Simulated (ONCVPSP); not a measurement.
Scattering properties, ONCV potential for W

* Element: W (Z = 74)
* Generator: ONCVPSP 4.0.1
* Type: optimised norm-conserving Vanderbilt (ONCV)
* Functional: LDA (Perdew-Zunger)
* Relativity: scalar-relativistic
* Frozen core: [Kr] 4d10 4f14
* Valence charge: 14
* Reference configuration: 5s2 5p6 5d4 6s1.5 (charge +0.5)
* Partial waves: 5s+6s: rc 1.80 bohr, ncon 4, nbas 7, qcut 8.1 1/bohr, 2 projectors; 5p: rc 1.75 bohr, ncon 5, nbas 9, qcut 7.5 1/bohr, 1 projector; 5d: rc 2.70 bohr, ncon 4, nbas 9, qcut 5.5 1/bohr, 2 projectors, debl 1 Ha; f scattering state at 0.4 Ha: rc 2.65 bohr, ncon 3, nbas 6, qcut 4.2 1/bohr, 2 projectors, debl 3.3 Ha
* Local potential: polynomial inside 1.55 bohr (lpopt 5, dvloc0 2 Ha)
* Core correction: polynomial model core, fcfact 0.65

The phase is arctan(r·R′/R) of the radial function R(r), unwrapped; energies in Ha, scanned from -5 to 5 Ha. A pole is an energy at which the radial function vanishes at the test radius. The pseudo phase is shifted by a multiple of π to meet the all-electron one at the reference energy, and phase errors are pseudo minus all-electron; the curves can meet again beyond the range given. Levels narrower than the energy grid can be missing from the lists of poles. n/a: not evaluated, since a narrow level or a reset projector energy made the automatic matching unsafe.

```tsv
channel	radius (bohr)	reference energy (Ha)	poles, all-electron	poles, pseudo	unbroken range about the reference energy with phases within 0.05 rad	phase error 1 Ha above the reference energy (rad)
s	1.83	-0.33	-2.77	-2.77, 4.76	the whole range	-0.002
p	1.77	-1.73	-1.04	-1.03	below 0.8	+0.006
d	2.75	-0.30	-0.06, 2.82	-0.06, 3.01	below 3.6	+0.000
f	2.70	0.40	1.67, 4.93	1.68	n/a	n/a
```

Phases in the f channel:

```csv
E (Ha),all-electron,pseudo
-4.96,1.441,-1.700
-4.48,1.434,-1.708
-4.00,1.426,-1.716
-3.52,1.415,-1.726
-3.04,1.403,-1.739
-2.56,1.387,-1.754
-2.08,1.365,-1.776
-1.60,1.333,-1.805
-1.12,-1.846,-1.849
-0.64,-1.927,-1.928
-0.16,-2.108,-2.109
0.32,-2.825,-2.825
0.80,-4.219,-4.219
1.28,-4.585,-4.583
1.76,-4.739,-4.735
2.24,-4.892,-4.883
2.72,-5.387,-5.342
3.20,-7.339,-7.328
3.68,-7.670,-7.670
4.16,-7.770,-7.768
4.64,-7.827,-7.822
```

Cost: the ONCVPSP run behind this took 4.4 s of wall time on one thread (processor not recorded).
